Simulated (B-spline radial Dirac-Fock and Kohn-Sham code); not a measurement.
## Kohn-Sham estimates against Dirac-Fock for the levels of Po³⁺

System: the Po³⁺ ion, configuration [Xe] 4f14 5d10 6s2 6p1.

The density-functional columns are spherical, spin-unpolarised Dirac-Kohn-Sham results without Breit or QED terms: −ε is minus the orbital energy of the initial state and ΔSCF the difference of two total energies. The reference in the last column comes from Dirac-Fock ΔSCF + Breit + QED. All numbers are from a radial finite-basis atomic code, in eV; a selection of levels is shown. For the 1s level of heavy atoms much of the gap between ΔSCF and the reference is the Breit and QED part, -536.4 eV here; for other levels the error of the functional can be larger.

```
level   PBE −ε  PBE ΔSCF   LDA −ε  LDA ΔSCF  Dirac-Fock
   1s  93064.5   93734.7  92993.0   93660.7     93133.9
   2s  16806.4   16932.6  16795.4   16922.0     16973.3
2p1/2  16164.3   16328.4  16159.1   16323.3     16277.0
2p3/2  13708.2   13842.3  13705.5   13839.8     13848.9
   3s   4100.6    4139.2   4097.7    4136.5      4200.3
3p1/2   3808.1    3849.9   3807.0    3848.9      3888.5
3p3/2   3256.3    3293.3   3255.9    3293.0      3337.5
3d3/2   2775.6    2820.1   2775.9    2820.4      2834.2
3d5/2   2659.1    2701.8   2659.4    2702.2      2719.7
   4s    976.0     994.4    974.6     993.0      1034.0
4p1/2    847.9     866.3    847.2     865.7       897.4
4p3/2    711.0     728.2    710.2     727.5       759.7
4d3/2    502.2     519.3    502.1     519.3       538.2
4d5/2    476.6     493.4    476.6     493.4       512.5
4f5/2    205.1     221.9    205.6     222.4       222.0
4f7/2    199.1     215.7    199.6     216.2       216.3
   5s    200.3     210.7    200.7     211.1       221.9
5p1/2    155.1     165.2    155.6     165.6       171.9
5p3/2    128.0     137.4    128.1     137.6       144.9
5d3/2    64.09     72.45    64.31     72.67       71.60
5d5/2    60.60     68.78    60.79     68.98       68.15
   6s    43.55     49.14    44.01     49.64       46.87
   6p    30.23     34.89    30.63     35.30       34.32
```

Q: Order the estimates of the K (1s) level by their distance from the Dirac-Fock value, nearest first.
A. LDA −ε
B. PBE −ε
C. PBE ΔSCF
D. LDA ΔSCF

A: B (69.4 eV), A (140.9 eV), D (526.8 eV), C (600.8 eV).

An eigenvalue near the reference for a deep level is a cancellation of errors: it lacks relaxation, carries self-interaction and omits Breit and QED terms.

Values without a named source are computed, but for edge energies of neutral atoms, which are taken from tables.

Cost: one of the runs behind this took 16 s on one thread of Arm Neoverse V1. The host was shared, so the time is rough.
